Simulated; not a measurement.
Task: The francium ion Fr2+, configuration [Hg] 6p5. Calculated with a radial shooting solver on a logarithmic mesh with Libxc functionals: scalar-relativistic Kohn-Sham, PBEsol, spin-polarised, spherical densities, point nucleus; open shells are filled with parallel spins first (spin-orbit coupling, left out, can overturn this in heavy ions). Some entries of the table are withheld. Estimate them.

orbital,occ.,eigenvalue (hartree),<r> (bohr)
1s up,1,-3726.495,0.01479
1s down,1,-3726.494,0.01479
2s up,1,-682.2130,0.06219
2s down,1,-682.2125,0.06219
2p up,3,-576.5714,0.05720
2p down,3,-576.5706,0.05720
3s up,1,-168.7260,0.1605
3s down,1,-168.7253,0.1605
3p up,3,-138.9690,0.1635
3p down,3,-138.9683,0.1635
3d up,5,-110.9782,0.1484
3d down,5,-110.9775,0.1484
4s up,1,-41.26072,0.3502
4s down,1,-41.25967,0.3502
4p up,3,-31.52514,0.3752
4p down,3,-31.52402,0.3752
4d up,5,-21.00055,0.3915
4d down,5,-20.99931,0.3915
4f up,7,-9.57303,0.3972
4f down,7,-9.57169,0.3972
5s up,1,-8.74672,0.7494
5s down,1,-8.74390,0.7494
5p up,3,-5.86885,0.8473
5p down,3,-5.86602,0.8471
5d up,5,-2.71086,1.033
5d down,5,-2.70559,1.031
6s up,1,-1.62599,1.735
6s down,1,-1.60309,1.731
6p up,3,-0.99933,(1)
6p down,2,-0.97340,(2)
7s up,0,(3),4.026
7s down,0,(4),4.068
6d up,0,-0.41713,3.275
6d down,0,-0.39953,3.342
5f up,0,-0.26433,(5)
5f down,0,-0.24672,(6)

Result: 
(1) 6p up <r> (bohr): 2.142
(2) 6p down <r> (bohr): 2.147
(3) 7s up eigenvalue (hartree): -0.44654
(4) 7s down eigenvalue (hartree): -0.43670
(5) 5f up <r> (bohr): 2.762
(6) 5f down <r> (bohr): 2.873

The calculation behind this needed 0.45 s on one thread (processor not recorded).
